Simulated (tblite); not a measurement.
Record of a relaxation.

C5H10BGaO.
Numbering: `[BH2:1][O:2][GaH:3]/[CH:4]=[CH:5]/[CH2:6][CH:7]=[CH2:8]` (hydrogens: H9, H10 on B1; H11 on Ga3; H12 on C4; H13 on C5; H14, H15 on C6; H16 on C7; H17, H18 on C8)

Computed with GFN2-xTB (tblite), gas phase: L-BFGS steps from a force-field or distance-geometry start until the largest atomic force falls under 0.01 eV/Å. 9 of its 192 geometries are shown.

Step 0: E = -604.9990 eV, largest atomic force 5.335 eV/Å
```
atom  x, y, z in Å  |  force x, y, z in eV/Å
B1      4.216    0.683   -0.568   -2.184  -0.507   2.652
O2      3.228    0.504    0.493    1.691  -1.243  -2.669
Ga3     2.226   -1.264    0.429   -2.143   4.803   0.893
C4      0.120   -0.711    0.365    1.984  -0.941   2.545
C5     -0.357   -0.502   -0.820    0.328   0.337  -1.864
C6     -1.743   -0.123   -1.127   -1.116  -0.249  -1.489
C7     -2.633    0.017    0.034   -1.140   1.710   1.067
C8     -3.208    1.213    0.263    0.500  -1.080  -0.311
H9      4.360   -0.184   -1.341    0.093  -0.092  -0.235
H10     4.877    1.642   -0.570   -0.086   0.196   0.066
H11     2.780   -2.493    0.098    1.549  -2.774  -0.719
H12    -0.503   -0.634    1.261    0.140   0.091  -0.247
H13     0.332   -0.608   -1.664   -0.342   0.088  -0.147
H14    -2.164   -0.931   -1.778    0.225   0.363   0.151
H15    -1.842    0.826   -1.720    0.506  -0.733   0.309
H16    -2.835   -0.806    0.717    0.194   0.048  -0.365
H17    -2.977    2.018   -0.450   -0.440  -0.239   0.767
H18    -3.885    1.359    1.101    0.240   0.223  -0.405
```

Step 24: E = -606.4570 eV, largest atomic force 0.324 eV/Å
```
atom  x, y, z in Å  |  force x, y, z in eV/Å
B1      4.293    0.636   -0.660    0.047  -0.273   0.075
O2      3.284   -0.092   -0.176    0.108   0.139  -0.096
Ga3     2.083   -1.205    0.450    0.131   0.009  -0.061
C4      0.144   -0.639    0.392   -0.024  -0.119   0.064
C5     -0.382   -0.515   -0.825    0.127   0.241  -0.067
C6     -1.787   -0.137   -1.192   -0.165   0.071   0.140
C7     -2.686    0.111   -0.018    0.002   0.040   0.191
C8     -3.264    1.247    0.333   -0.016   0.060  -0.091
H9      4.934    0.201   -1.556   -0.103   0.112  -0.036
H10     4.603    1.666   -0.174   -0.120  -0.005   0.042
H11     2.854   -2.570    0.618   -0.155   0.075   0.165
H12    -0.494   -0.474    1.250    0.038   0.003   0.147
H13     0.267   -0.675   -1.675    0.028  -0.045  -0.320
H14    -2.178   -0.986   -1.757   -0.148  -0.062  -0.105
H15    -1.777    0.719   -1.871    0.077   0.086   0.069
H16    -2.834   -0.771    0.595   -0.060   0.031   0.031
H17    -3.174    2.175   -0.220    0.127  -0.261  -0.034
H18    -3.895    1.318    1.210    0.106  -0.102  -0.114
```

Step 48: E = -606.5950 eV, largest atomic force 0.129 eV/Å
```
atom  x, y, z in Å  |  force x, y, z in eV/Å
B1      4.294    0.603   -0.686   -0.029  -0.049   0.028
O2      3.373   -0.247   -0.238    0.009   0.080  -0.070
Ga3     2.116   -1.255    0.421   -0.016   0.056   0.046
C4      0.185   -0.707    0.242   -0.068   0.034  -0.029
C5     -0.383   -0.487   -0.941   -0.023  -0.060  -0.035
C6     -1.815   -0.096   -1.187   -0.005  -0.006  -0.007
C7     -2.661    0.073    0.040   -0.017  -0.006  -0.074
C8     -3.239    1.218    0.357    0.016  -0.026  -0.017
H9      4.855    0.381   -1.703   -0.037   0.019   0.023
H10     4.549    1.572   -0.057    0.018  -0.035  -0.044
H11     2.812   -2.423    1.184   -0.013  -0.030   0.046
H12    -0.425   -0.575    1.131    0.034  -0.045   0.062
H13     0.189   -0.620   -1.856    0.040   0.052  -0.021
H14    -2.244   -0.875   -1.830   -0.059   0.005   0.066
H15    -1.835    0.832   -1.770    0.074  -0.020   0.038
H16    -2.808   -0.815    0.646    0.046   0.104  -0.060
H17    -3.107    2.095   -0.260   -0.027  -0.047   0.105
H18    -3.865    1.333    1.228    0.057  -0.025  -0.059
```

Step 72: E = -606.6313 eV, largest atomic force 0.114 eV/Å
```
atom  x, y, z in Å  |  force x, y, z in eV/Å
B1      4.227    0.561   -0.768   -0.063  -0.001   0.046
O2      3.288   -0.205   -0.223   -0.028  -0.061  -0.025
Ga3     2.072   -1.190    0.548    0.023   0.046  -0.015
C4      0.125   -0.822    0.220    0.017  -0.009   0.015
C5     -0.358   -0.463   -0.965    0.027  -0.002  -0.007
C6     -1.779   -0.061   -1.241    0.041   0.008  -0.067
C7     -2.621    0.059   -0.013    0.046  -0.037  -0.008
C8     -3.182    1.185    0.384    0.018  -0.018   0.032
H9      4.603    0.359   -1.867   -0.001  -0.049  -0.040
H10     4.676    1.456   -0.144    0.028   0.045   0.004
H11     2.745   -2.150    1.578    0.037  -0.028   0.023
H12    -0.552   -0.870    1.067    0.058   0.004   0.058
H13     0.290   -0.433   -1.838    0.031   0.050   0.018
H14    -2.216   -0.801   -1.921   -0.014  -0.009  -0.010
H15    -1.757    0.896   -1.765   -0.030   0.036  -0.067
H16    -2.731   -0.852    0.560   -0.113   0.010   0.006
H17    -3.076    2.099   -0.177   -0.009  -0.021   0.033
H18    -3.762    1.238    1.288   -0.067   0.034   0.005
```

Step 96: E = -606.6814 eV, largest atomic force 0.080 eV/Å
```
atom  x, y, z in Å  |  force x, y, z in eV/Å
B1      4.122    0.452   -0.935   -0.011   0.018   0.012
O2      3.207   -0.209   -0.235    0.034   0.010  -0.006
Ga3     2.052   -1.073    0.741    0.029  -0.022   0.003
C4      0.101   -0.830    0.338    0.016   0.021   0.016
C5     -0.270   -0.279   -0.813   -0.053   0.020   0.014
C6     -1.685   -0.013   -1.252   -0.018  -0.010  -0.037
C7     -2.677    0.004   -0.127    0.072  -0.035  -0.007
C8     -3.159    1.115    0.398   -0.018  -0.022  -0.002
H9      4.348    0.142   -2.052    0.003  -0.032  -0.014
H10     4.703    1.356   -0.445   -0.025   0.000  -0.008
H11     2.790   -1.926    1.829   -0.018   0.008   0.001
H12    -0.646   -1.133    1.063   -0.004  -0.023   0.033
H13     0.488    0.023   -1.534    0.007  -0.022  -0.001
H14    -1.965   -0.794   -1.968    0.017   0.022  -0.022
H15    -1.706    0.943   -1.782   -0.009   0.001   0.032
H16    -2.979   -0.962    0.259    0.001   0.041  -0.032
H17    -2.864    2.085    0.032   -0.019   0.013  -0.001
H18    -3.867    1.104    1.207   -0.004   0.012   0.020
```

Step 119: E = -606.7031 eV, largest atomic force 0.121 eV/Å
```
atom  x, y, z in Å  |  force x, y, z in eV/Å
B1      4.056    0.365   -1.035    0.017   0.038  -0.034
O2      3.228   -0.273   -0.216   -0.036  -0.029  -0.022
Ga3     2.071   -1.072    0.814    0.005  -0.007   0.054
C4      0.118   -0.775    0.425   -0.056   0.006  -0.030
C5     -0.216   -0.247   -0.750    0.017   0.032  -0.016
C6     -1.602    0.094   -1.229    0.012   0.038  -0.020
C7     -2.668   -0.016   -0.183    0.025   0.002   0.008
C8     -3.229    1.030    0.395    0.000  -0.017  -0.033
H9      4.429   -0.161   -2.029   -0.017   0.039   0.078
H10     4.404    1.468   -0.774   -0.003  -0.088  -0.028
H11     2.804   -1.883    1.944   -0.016   0.041  -0.036
H12    -0.645   -1.024    1.158    0.076   0.015  -0.065
H13     0.568    0.001   -1.470   -0.068  -0.056   0.083
H14    -1.843   -0.567   -2.071    0.031   0.021   0.026
H15    -1.575    1.117   -1.612    0.004   0.013  -0.029
H16    -2.966   -1.022    0.081    0.006  -0.003   0.042
H17    -2.949    2.038    0.128   -0.011  -0.042   0.041
H18    -3.992    0.931    1.149    0.012  -0.003  -0.021
```

Step 143: E = -606.7153 eV, largest atomic force 0.049 eV/Å
```
atom  x, y, z in Å  |  force x, y, z in eV/Å
B1      3.973    0.237   -1.128   -0.004   0.004  -0.001
O2      3.174   -0.342   -0.240    0.018   0.015   0.000
Ga3     2.052   -1.026    0.901    0.021   0.023   0.031
C4      0.115   -0.725    0.473    0.007  -0.019  -0.022
C5     -0.162   -0.167   -0.701   -0.024  -0.003  -0.024
C6     -1.519    0.218   -1.217   -0.048  -0.011   0.004
C7     -2.627   -0.035   -0.242   -0.004  -0.003  -0.024
C8     -3.272    0.919    0.401    0.003   0.004  -0.019
H9      4.420   -0.396   -2.016    0.019  -0.024  -0.032
H10     4.219    1.390   -1.038    0.012  -0.006   0.014
H11     2.816   -1.679    2.099   -0.005  -0.015   0.003
H12    -0.672   -0.969    1.179   -0.006   0.026  -0.005
H13     0.653    0.058   -1.388   -0.009   0.014   0.012
H14    -1.710   -0.347   -2.137    0.035   0.005   0.007
H15    -1.491    1.278   -1.488    0.007  -0.001   0.021
H16    -2.878   -1.076   -0.083   -0.006   0.001   0.014
H17    -3.033    1.960    0.251   -0.014  -0.005   0.010
H18    -4.066    0.708    1.097   -0.003  -0.004   0.011
```

Step 167: E = -606.7337 eV, largest atomic force 0.051 eV/Å
```
atom  x, y, z in Å  |  force x, y, z in eV/Å
B1      4.098   -0.074   -1.223    0.002  -0.004  -0.007
O2      3.242   -0.394   -0.259    0.010   0.008  -0.022
Ga3     2.067   -0.788    0.963   -0.018   0.009  -0.001
C4      0.145   -0.406    0.523    0.007  -0.016   0.005
C5     -0.149    0.100   -0.671    0.003   0.005  -0.002
C6     -1.526    0.423   -1.175   -0.020  -0.012   0.014
C7     -2.613   -0.121   -0.302   -0.050   0.001   0.012
C8     -3.446    0.622    0.402   -0.020   0.011  -0.002
H9      4.368   -0.865   -2.058    0.001  -0.004   0.009
H10     4.577    1.006   -1.253    0.003   0.002   0.010
H11     2.759   -1.415    2.218    0.004   0.004   0.003
H12    -0.646   -0.623    1.234    0.016  -0.009   0.002
H13     0.653    0.330   -1.370    0.022  -0.017  -0.008
H14    -1.628    0.010   -2.184    0.012   0.005   0.005
H15    -1.614    1.511   -1.257   -0.016   0.000   0.006
H16    -2.681   -1.202   -0.269    0.019   0.020  -0.003
H17    -3.401    1.698    0.382    0.010   0.000   0.007
H18    -4.214    0.193    1.024    0.016  -0.004  -0.026
```

Step 191: E = -606.7355 eV, largest atomic force 0.010 eV/Å
```
atom  x, y, z in Å  |  force x, y, z in eV/Å
B1      4.137   -0.099   -1.229    0.000  -0.005  -0.003
O2      3.250   -0.391   -0.285   -0.003   0.004   0.002
Ga3     2.078   -0.768    0.946   -0.001  -0.004   0.006
C4      0.149   -0.404    0.521    0.004  -0.001   0.004
C5     -0.158    0.103   -0.668    0.004  -0.005   0.000
C6     -1.538    0.441   -1.155    0.003   0.004   0.000
C7     -2.629   -0.123   -0.299   -0.005   0.007   0.004
C8     -3.485    0.605    0.392   -0.001   0.001   0.005
H9      4.407   -0.903   -2.050    0.006  -0.001  -0.004
H10     4.644    0.968   -1.251    0.002   0.004  -0.002
H11     2.783   -1.357    2.213   -0.004  -0.001   0.000
H12    -0.629   -0.616    1.247    0.002  -0.001  -0.003
H13     0.639    0.318   -1.379   -0.004   0.004   0.000
H14    -1.643    0.060   -2.176   -0.002  -0.009  -0.004
H15    -1.626    1.531   -1.205   -0.001   0.005   0.003
H16    -2.680   -1.204   -0.274    0.002   0.003  -0.003
H17    -3.450    1.683    0.383   -0.003  -0.006  -0.004
H18    -4.259    0.160    0.993    0.001   0.001  -0.002
```

Q: Summarise the path.

A: The energy falls by 167.55 kJ/mol from step 0 to step 191; nine tenths of that is first reached at step 36. It falls at every step. The largest force goes from 5.335 to 0.010 eV/Å. Among the bonds O2–Ga3 changes most, from 2.033 to 1.741 Å; the atoms move by 1.035 Å rms after alignment.

What follows is the cost of the whole relaxation. On one thread, Arm Neoverse V1 (aarch64), on a shared host, this took 1.4 s wall.
